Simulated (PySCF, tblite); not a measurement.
Isomers of C6H9FO2Si. Level: GFN2-xTB in tblite, geometry and Hessian alike; calculated harmonic values, unscaled, isolated species. The method is semi-empirical: single wavenumbers can be off by several per cent or more. Modes of hydrogen on silicon can be 10 to 20 % off. One conformer each.

Electronic energies: PBE0/pcSseg-1 single points on the GFN2-xTB geometries (PySCF, gas phase).

```csv
SMILES,"electronic energy, lowest = 0 (kJ/mol)"
CC[C@@H]1C=C([SiH2]F)C(=O)O1,28.2
CO[Si@@H]1CC(C(C)=O)=C1F,229.3
CC[Si@H](F)C1=CCOC1=O,0.0
C=CCC1=C(O[SiH2]O)[C@H]1F,309.3
```

Task: How do GFN2-xTB zero-point energies change the relative energies?

Result: 
| SMILES | ZPE (kJ/mol) | of it from modes above 1550 cm⁻¹ | electronic (kJ/mol) | with ZPE, lowest = 0 (kJ/mol) | lowest mode (cm⁻¹) | rings |
| --- | --- | --- | --- | --- | --- | --- |
| CC[Si@H](F)C1=CCOC1=O | 364.1 | 178.3 | 0.0 | 0.0 | 25 | 1 |
| CC[C@@H]1C=C([SiH2]F)C(=O)O1 | 360.6 | 175.2 | 28.2 | 24.6 | 36 | 1 |
| CO[Si@@H]1CC(C(C)=O)=C1F | 359.0 | 177.9 | 229.3 | 224.2 | 40 | 1 |
| C=CCC1=C(O[SiH2]O)[C@H]1F | 348.3 | 180.8 | 309.3 | 293.5 | 17 | 1 |

The zero-point energies span 15.8 kJ/mol, from `C=CCC1=C(O[SiH2]O)[C@H]1F` to `CC[Si@H](F)C1=CCOC1=O`. The order is unchanged.

Task: And how do the electronic energies of GFN2-xTB itself compare?

Result: `CC[Si@H](F)C1=CCOC1=O` 49.3; `CC[C@@H]1C=C([SiH2]F)C(=O)O1` 0.0; `CO[Si@@H]1CC(C(C)=O)=C1F` 245.9; `C=CCC1=C(O[SiH2]O)[C@H]1F` 189.4 kJ/mol, lowest = 0. Against the energies above, taken from the same isomer `CC[Si@H](F)C1=CCOC1=O`, the largest difference is 169.2 kJ/mol.

Wall times with 19 atoms in the input: PBE0/pcSseg-1 NMR shielding in PySCF (4 runs), 38 s to 1.7 min each. They ran on one thread of various Arm Neoverse and Intel Xeon processors. The hosts were shared, so the times are rough.
